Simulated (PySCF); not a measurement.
**How methods differ on the excitation energy of Rn(2+)**

Rn(2+) [Xe] 4f14 5d10 6s2 6p4 (3P) → Rn(2+) [Xe] 4f14 5d10 6s1 6p4 6d1 (high-spin determinant), as a difference of total energies. Computed with PySCF 2.14 in aug-cc-pV5Z-PP with ECP60MDF (8s8p6d4f3g2h, 139 functions), with scalar relativity through the core potential. Correlated levels: valence: 5s2 5p6 5d10 frozen. The calculations carry no spin-orbit coupling.

| method | excitation energy (eV) |
| --- | --- |
| UHF | 27.430 |
| LDA | 28.811 |
| r2SCAN | 28.296 |
| MP2 (valence) | 27.583 |
| SCS-MP2 (valence) | 27.732 |

Question: Estimate what PBE0 gives.

Answer: 28.288 eV, closest to r2SCAN among the rows shown.

Question: Estimate what PBE gives.

Answer: 28.237 eV, closest to r2SCAN among the rows shown.

Spin-orbit coupling is strong in these open shells (close to jj coupling). The scalar numbers leave it out and a first-order estimate fails, so it can dominate the gap to the real levels.

The promoted electron is Rydberg-like, and one or two diffuse shells describe it only roughly, which tends to raise the upper state.

One determinant can mix LS terms or lose the atom's symmetry, so its energy needn't be that of a pure term.
